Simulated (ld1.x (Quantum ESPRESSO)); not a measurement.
# Configuration tests for thulium (Tm) (TM)

ld1.x (Quantum ESPRESSO) 7.5 input, shortened:

```
&input
   title='Tm', zed=69., rel=1, dft='PBESOL', iswitch=3,
   config='[Xe] 4f13 5d0.5 6s1.5 6p0'
 /
 &inputp
   pseudotype=2, tm=.true., lloc=1,
   nlcc=.true., new_core_ps=.true., rcore=1.15
 /
3
5S  1  0   2.00   0.00  1.60  1.60  0.0
5D  3  2   0.50   0.00  2.40  2.40  0.0
5P  2  1   6.00   0.00  1.60  1.60  0.0
 &test
   configts(1)='5s2 5p6 5d0.5 6s1.5 6p0'
 /
```

Occupied shells without a wave of their own: 6s. They enter only through the test configuration that unscreens the potential, and ld1.x also counts them in the model core charge.

Energies are relative to the spin-unpolarised reference configuration 5s2 5p6 5d0.5 6s1.5 6p0; without spin polarisation the order of configurations can differ from experiment. Not all tests gave a result: 1 of 7 tests not solved or not reliable. Left out of the table: 5s2 5p6 5d0 6s0 6p1 (solver errors, printed error -10.2 eV). The frozen-core shift is the all-electron ΔE with the core orbitals held at their reference shape minus the fully relaxed ΔE.

ld1.x takes every shell without a wave as core, so the model core holds the 6s electrons as well and exchange and correlation see them twice. This cancels in the reference configuration, but the file is broken for other ones, and its errors say nothing about a proper core correction.

| valence configuration | charge | ΔE all-electron (eV) | error AE − PS (meV) | frozen-core shift (meV) |
| --- | --- | --- | --- | --- |
| 5s2 5p6 5d0 6s2 6p0 | 0 | -1.550 | +195 | -0.2 |
| 5s2 5p6 5d0 6s1 6p0 | +1 | 4.920 | -422 | +35 |
| 5s2 5p6 5d0 6s0 6p0 | +2 | 16.901 | -1862 | +169 |
| 5s2 5p6 5d0 6s1 6p1 | 0 | 1.327 | -252 | +14 |
| 5s2 5p6 5d0 6s1.5 6p0 | +0.5 | 1.026 | -32 | +9.3 |
| 5s2 5p5 5d0 6s2 6p0 | +1 | 30.896 | -101 | +606 |

These tests converged, but a pseudo level misses the all-electron one widely, so the file describes the atom poorly there or has found another state: 5s2 5p6 5d0 6s1 6p0: empty 6p by 3.8 eV; 5s2 5p6 5d0 6s0 6p0: empty 6p by 7.1 eV. A variational frozen-core shift is positive and of second order in the change. This column holds negative values, so the frozen-core run of ld1.x carries numerical noise or an error of first order here, and the column gives no more than the rough size of the effect.

The potential misses its own reference levels by up to 0.4 eV.

The calculation behind this needed 3.6 s on one thread (processor not recorded).
